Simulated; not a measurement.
System: C2H7AlO (charge 0, singlet). SMILES: [CH3][Al]([OH])[CH3]
Geometry from a B3LYP-D3(BJ)/def2-TZVP optimisation:
```xyz
11

C      1.7789    -0.7420     0.1083
Al    -0.0081     0.0485    -0.0045
C     -1.6499    -1.0012     0.0396
O     -0.2085     1.7391    -0.1494
H      1.9033    -1.2902     1.0475
H      2.5830    -0.0054     0.0479
H      1.9354    -1.4693    -0.6945
H     -2.5387    -0.3714    -0.0275
H     -1.6839    -1.7191    -0.7856
H     -1.7218    -1.5872     0.9610
H      0.5212     2.3589    -0.1823
```

Property: atomisation energy (electronic, to ground-state atoms), in kJ/mol. Valence correlation only, unless marked. Open shells are spin-unrestricted. Spin-orbit coupling is left out. Non-relativistic. The coupled-cluster limit lacks core correlation, which all-electron functionals hold. CBS marks a two-point X^-3 extrapolation of the correlation energy; Hartree-Fock from the larger set.

```json
[
 {"level": "PBE-D4/def2-TZVPD", "program": "unnamed code + dftd4", "atomisation energy (kJ/mol)": "4111.4"},
 {"level": "BHLYP-D4/def2-TZVPD", "program": "unnamed code + dftd4", "atomisation energy (kJ/mol)": "3973.7"},
 {"level": "HSE06/def2-TZVPD", "program": "unnamed code", "atomisation energy (kJ/mol)": "4049.2"},
 {"level": "PBE-QIDH/def2-TZVPD", "program": "unnamed code", "atomisation energy (kJ/mol)": "4030.8"}
]
```

**Question.** What does CCSD(T)/CBS(aug-cc-pV(T+d)Z,aug-cc-pV(Q+d)Z) give?

**Answer.** 4090.4 kJ/mol, so PBE-QIDH/def2-TZVPD differs from it by -59.6 kJ/mol.
